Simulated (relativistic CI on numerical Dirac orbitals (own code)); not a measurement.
Energy levels of Th LXVII

Method of calculation: Dirac-Coulomb-Breit CI, orbitals from a KLI potential per configuration, a model potential for QED, unscaled Slater integrals (own radial code, finite nucleus).

Configurations in the expansion (outside the closed core [Ne]): 3s2 3p6 3d6, 3s2 3p5 3d7, 3s2 3p4 3d8, 3s 3p6 3d7, 3p6 3d8, 3s 3p5 3d8, 3s2 3p6 3d5 4s, 3s2 3p6 3d5 4p, 3s2 3p4 3d7 4s, 3s2 3p6 3d5 4d, 3s2 3p4 3d7 4p, 3s2 3p5 3d6 4s, 3s2 3p6 3d5 4f, 3s2 3p4 3d7 4d, 3s2 3p5 3d6 4p, 3s 3p5 3d7 4s, 3s2 3p6 3d4 4s2, 3s2 3p5 3d6 4d, 3s 3p6 3d6 4s, 3p6 3d7 4s, 3s2 3p6 3d5 5s, 3s2 3p5 3d5 4s2, 3p6 3d7 4d, 3s 3p6 3d5 4s2. Levels of other configurations are missing.

The lowest level is 3s2 3p6 3d6 3F_4, with 43 % of that term; Hund's rules for 3s2 3p6 3d6 give 5D with J = 4, of which the calculation keeps J, while another term leads.

| No. | Configuration | Term | J | E (eV) | % | Landé g | Lifetime (s) |
| --- | --- | --- | --- | --- | --- | --- | --- |
| 1 | 3s2 3p6 3d6 | 3F | 4 | 0.000 | 43 | 1.206 |  |
| 2 | 3s2 3p6 3d6 | 3P | 2 | 10.959 | 36 | 1.222 | 1.80e+01 |
| 3 | 3s2 3p6 3d6 | 3P | 0 | 37.075 | 58 |  | 6.18e-02 |
| 4 | 3s2 3p6 3d6 | 5D | 3 | 169.306 | 54 | 1.299 | 1.60e-08 |
| 5 | 3s2 3p6 3d6 | 5D | 4 | 169.553 | 47 | 1.177 | 1.86e-08 |
| 6 | 3s2 3p6 3d6 | 5D | 1 | 176.013 | 41 | 1.213 | 1.39e-08 |
| 7 | 3s2 3p6 3d6 | 3H | 6 | 178.844 | 63 | 1.087 | 5.06e-04 |
| 8 | 3s2 3p6 3d6 | 3G | 5 | 179.370 | 63 | 1.120 | 8.72e-08 |
| 9 | 3s2 3p6 3d6 | 3F | 2 | 189.449 | 46 | 0.998 | 2.97e-08 |
| 10 | 3s2 3p6 3d6 | 3D | 3 | 191.429 | 34 | 1.064 | 5.28e-08 |
| 11 | 3s2 3p6 3d6 | 3P | 0 | 202.510 | 56 |  | 5.29e-06 |
| 12 | 3s2 3p6 3d6 | 1G | 4 | 210.031 | 49 | 1.044 | 1.86e-06 |
| 13 | 3s2 3p6 3d6 | 3P | 1 | 212.068 | 73 | 1.265 | 3.78e-08 |
| 14 | 3s2 3p6 3d6 | 1D | 2 | 212.650 | 28 | 1.107 | 2.44e-07 |
| 15 | 3s2 3p6 3d6 | 3F | 3 | 212.774 | 58 | 1.048 | 7.81e-08 |
| 16 | 3s2 3p6 3d6 | 5D | 2 | 344.751 | 66 | 1.408 | 8.08e-09 |
| 17 | 3s2 3p6 3d6 | 5D | 0 | 348.094 | 67 |  | 7.21e-09 |
| 18 | 3s2 3p6 3d6 | 3H | 4 | 351.249 | 42 | 1.097 | 1.06e-08 |
| 19 | 3s2 3p6 3d6 | 5D | 3 | 355.473 | 37 | 1.196 | 1.10e-08 |
| 20 | 3s2 3p6 3d6 | 3H | 5 | 356.613 | 63 | 1.077 | 1.75e-08 |
| 21 | 3s2 3p6 3d6 | 1I | 6 | 360.003 | 63 | 1.043 | 3.16e-08 |
| 22 | 3s2 3p6 3d6 | 3F | 3 | 366.610 | 42 | 0.978 | 1.58e-08 |
| 23 | 3s2 3p6 3d6 | 3D | 1 | 368.497 | 51 | 0.968 | 1.29e-08 |
| 24 | 3s2 3p6 3d6 | 1G | 4 | 370.367 | 48 | 1.029 | 2.27e-08 |
| 25 | 3s2 3p6 3d6 | 3F | 2 | 372.996 | 35 | 1.041 | 1.96e-08 |
| 26 | 3s2 3p6 3d6 | 3F | 2 | 388.810 | 64 | 0.892 | 1.26e-08 |
| 27 | 3s2 3p6 3d6 | 3F | 4 | 395.341 | 62 | 1.146 | 2.08e-08 |
| 28 | 3s2 3p6 3d6 | 1D | 2 | 417.410 | 72 | 1.030 | 2.44e-08 |
| 29 | 3s2 3p6 3d6 | 1S | 0 | 441.825 | 77 |  | 1.91e-08 |
| 30 | 3s2 3p6 3d6 | 3P | 1 | 528.539 | 56 | 1.484 | 5.41e-09 |
| 31 | 3s2 3p6 3d6 | 1G | 4 | 543.263 | 33 | 1.023 | 8.19e-09 |
| 32 | 3s2 3p6 3d6 | 3P | 2 | 551.591 | 27 | 1.156 | 8.38e-09 |
| 33 | 3s2 3p6 3d6 | 3F | 3 | 554.785 | 35 | 1.056 | 8.65e-09 |
| 34 | 3p5 3d7(4F) | 5G° | 6 | 590.320 | 58 | 1.237 | 1.98e-11 |
| 35 | 3p5 3d7(2G) | 3G° | 5 | 603.981 | 46 | 1.212 | 1.50e-12 |
| 36 | 3p5 3d7(2D) | 3P° | 0 | 605.119 | 60 |  | 1.90e-11 |
| 37 | 3p5 3d7(2P) | 3D° | 3 | 606.620 | 51 | 1.227 | 3.19e-12 |
| 38 | 3p5 3d7(2P) | 3P° | 2 | 624.857 | 34 | 1.243 | 3.80e-12 |
| 39 | 3p5 3d7(2D) | 3F° | 4 | 625.439 | 55 | 1.248 | 1.37e-11 |
| 40 | 3p5 3d7(2D) | 3P° | 2 | 641.490 | 35 | 1.210 | 5.02e-13 |
| 41 | 3p5 3d7(4F) | 3F° | 4 | 649.264 | 42 | 1.197 | 2.84e-13 |
| 42 | 3p5 3d7(2D) | 3D° | 3 | 650.607 | 50 | 1.203 | 8.29e-13 |
| 43 | 3p5 3d7(4F) | 3D° | 3 | 665.752 | 40 | 1.251 | 2.11e-13 |
| 44 | 3p5 3d7(2P) | 1P° | 1 | 667.218 | 29 | 1.196 | 4.71e-13 |
| 45 | 3p5 3d7(2D) | 3P° | 1 | 683.385 | 34 | 1.159 | 2.10e-13 |

Energies count from the lowest computed level; ° marks odd parity; lifetimes are radiative, by E1, M1, E2, M2 decay to levels of this space only. Percentages are summed over parent terms; the parents shown are those of the largest component, closed shells are left out there.

The mean weight of the leading LS term, summed over parents, in these 45 levels is 49 %, and that of the leading jj configuration (from the same eigenvectors) 99 %, so jj coupling describes them better and the LS labels are nominal.

At this charge energies of transitions that change n are usually good to better than 1 %, and those within a shell (Δn = 0) to a few per cent.

LS names give the leading component of a level, which can be under half, so a name can repeat, a term be missing and a line seem to break the LS rules.

Timing: the run behind this took 16 s of wall time on one thread (processor not recorded).
